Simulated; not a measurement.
Molecule: GaF$_{3}$, net charge 0, triplet state. 
Structure (B3LYP-D3(BJ)/def2-TZVP minimum search):
```
Ga
F 1 1.7665
F 1 1.9436 2 109.87
F 1 1.9436 2 109.87 3 -66.26
```
Charge 0, spin multiplicity 3.

Computed values are from the program. Frozen core in correlated methods unless marked; unrestricted references for open shells; no spin-orbit coupling. Frozen are the shells of the preceding noble gas and the d and f shells that filled before the atom's block. Non-relativistic.

- dipole moment = 2.56 D at CCSD(T)/aug-cc-pVDZ
- zero-point energy = 12.2 kJ/mol at B3LYP-D3(BJ)/def2-TZVP, harmonic
- highest harmonic wavenumber = 648 cm⁻¹ at B3LYP-D3(BJ)/def2-TZVP
- T1 diagnostic = 0.022 at CCSD/cc-pVTZ

In aug-cc-pVDZ, as in the largest basis, the Hartree-Fock reference is not the lowest determinant (it is unstable); the CCSD(T) dipole moment is built on this unstable reference.
